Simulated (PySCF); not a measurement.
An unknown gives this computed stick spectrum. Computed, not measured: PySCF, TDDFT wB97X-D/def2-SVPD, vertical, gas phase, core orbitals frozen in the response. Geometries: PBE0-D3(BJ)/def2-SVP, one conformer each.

| state | E (eV) | f |
| --- | --- | --- |
| S1 | 5.55 | 0.147 |
| S2 | 5.88 | 0.084 |
| S3 | 6.18 | 0.0015 |
| S4 | 6.49 | 0.0007 |
| S5 | 6.72 | 0.0002 |
| S6 | 7.07 | 0.012 |
| S7 | 7.21 | 0.0014 |
| S8 | 7.39 | 0.0071 |
| S9 | 7.49 | 0.176 |
| S10 | 7.52 | 0.077 |

Question: Which candidate is it?
A. `C=CC(=C)N1CCCC1`
B. `F/C=C\[C@H]1CCCC1=S`
C. `s1cccc1C1CCCC1`

Answer: C. Its S1, at 5.55 eV, is the highest among the candidates; the nearest of the others has S1 at 4.54 eV. S1 is HOMO→LUMO (96%). Löwdin shares by element: HOMO carbon 78% or more (atoms not listed hold the other 22%); LUMO carbon 54% or more, sulfur 21% (atoms not listed hold the other 25%). At the same level the other candidates give, for their lowest levels:
- `C=CC(=C)N1CCCC1`: 4.54 eV (f 0.084); 5.51 eV (f 0.037); 6.35 eV (f 0.010); 6.49 eV (f 0.143); 6.54 eV (f 0.277); T1 3.21 eV; HOMO -7.15, LUMO 1.40 eV
- `F/C=C\[C@H]1CCCC1=S`: 2.61 eV (f 0.000); 5.17 eV (f 0.053); 5.67 eV (f 0.192); 6.25 eV (f 0.010); 6.49 eV (f 0.009); HOMO -8.27, LUMO -0.31 eV
Triplets come from the Tamm–Dancoff approximation.

Timing: 3 timed runs behind this (TDDFT wB97X-D/def2-SVPD; inputs of 18 to 22 atoms) took 3.4 to 10 min of wall time each, on one thread (processor not recorded).
